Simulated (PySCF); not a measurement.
Computed magnetic data of one metal complex (SC-NEVPT2 in the d shell, PySCF, with spin-orbit coupling):

```json
{"T / K": "2", "χT / cm³ K mol⁻¹": "1.781", "μeff / μB": "3.77"}
{"T / K": "5", "χT / cm³ K mol⁻¹": "1.792", "μeff / μB": "3.79"}
{"T / K": "10", "χT / cm³ K mol⁻¹": "1.795", "μeff / μB": "3.79"}
{"T / K": "20", "χT / cm³ K mol⁻¹": "1.797", "μeff / μB": "3.79"}
{"T / K": "30", "χT / cm³ K mol⁻¹": "1.798", "μeff / μB": "3.79"}
{"T / K": "50", "χT / cm³ K mol⁻¹": "1.801", "μeff / μB": "3.79"}
{"T / K": "75", "χT / cm³ K mol⁻¹": "1.804", "μeff / μB": "3.80"}
{"T / K": "100", "χT / cm³ K mol⁻¹": "1.808", "μeff / μB": "3.80"}
{"T / K": "150", "χT / cm³ K mol⁻¹": "1.814", "μeff / μB": "3.81"}
{"T / K": "200", "χT / cm³ K mol⁻¹": "1.820", "μeff / μB": "3.81"}
{"T / K": "250", "χT / cm³ K mol⁻¹": "1.826", "μeff / μB": "3.82"}
{"T / K": "300", "χT / cm³ K mol⁻¹": "1.833", "μeff / μB": "3.83"}
```

Powder magnetisation at 2 K: 0.77 μB at 0.5 T, 1.43 μB at 1 T, 2.25 μB at 2 T, 2.61 μB at 3 T, 2.85 μB at 5 T, 2.91 μB at 7 T.

Which of these complexes, all computed at model or optimised geometries, gave the data?
A. [MnF6]2- (d3, octahedral)
B. [Cr(NCH)3]3+ (d3, trigonal planar)
C. [CrCl5]2- (d3, square pyramidal)
D. [VBr4]2- (d3, tetrahedral)

B. [Cr(NCH)3]3+ (d3, trigonal planar) has NEVPT2: 2S+1 = 4, 3.83 μB at 300 K, 3.79 μB at 10 K, 2.91 μB at 7 T. The others: [VBr4]2- (d3, tetrahedral) has NEVPT2: 2S+1 = 4, 3.87 μB at 300 K, 1.98 μB at 10 K, 1.17 μB at 7 T; [MnF6]2- (d3, octahedral) has NEVPT2: 2S+1 = 4, 3.84 μB at 300 K, 3.82 μB at 10 K, 2.94 μB at 7 T; [CrCl5]2- (d3, square pyramidal) has NEVPT2: 2S+1 = 4, 3.83 μB at 300 K, 3.77 μB at 10 K, 2.87 μB at 7 T.

On [Cr(NCH)3]3+: The geometry is a model, and the complex may not exist in this form.

Run times: 4 timed runs behind this (inputs of 5 to 10 atoms) took 9.4 to 66 s of wall time each, on one thread of various AMD EPYC and Arm Neoverse processors. The hosts were shared with other jobs, which can slow a run.
